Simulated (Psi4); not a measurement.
H3Si, charge +1, singlet, at a GFN2-xTB geometry (a state made from the parent by changing its charge). Base run: HF/aug-cc-pVDZ (Psi4 1.11).

Geometry (Å):
```xyz
4

Si     0.0000     0.0000     0.0000
H     -0.0023     1.4649    -0.0104
H      1.2691    -0.7308    -0.0377
H     -1.2668    -0.7341     0.0481
```
Charge +1, spin multiplicity 1.
All else is at Psi4's defaults (density fitting).
Base energy -290.34796 Eh.

Variants of this job, named by their change:

| change | ΔE vs base (µEh) | SCF cycles | basis functions |
|---|---|---|---|
| base | 0.0 | 6 | 54 |
| puream = true | 0.0 | 6 | 54 |
| guess = core | 0.0 | 7 | 54 |
| puream = false | -205 | 6 | 56 |
| guess = gwh | 0.0 | 7 | 54 |
| df_basis_scf = cc-pvtz-jkfit | -1.7 | 6 | 54 |
| ints_tolerance = 1e-8 | 0.0 | 6 | 54 |
| scf_type = dfdirj+cosx | 637 | 7 | 54 |
| guess = sadno | 0.0 | 7 | 54 |
| diis_max_vecs = 3 | 0.0 | 6 | 54 |
| scf_type = dfdirj+link | -28.0 | 6 | 54 |
| cholesky_tolerance = 1e-6 (with scf_type cd) | -8.2 | 6 | 54 |
| scf_type = out_of_core | -9.7 | 6 | 54 |
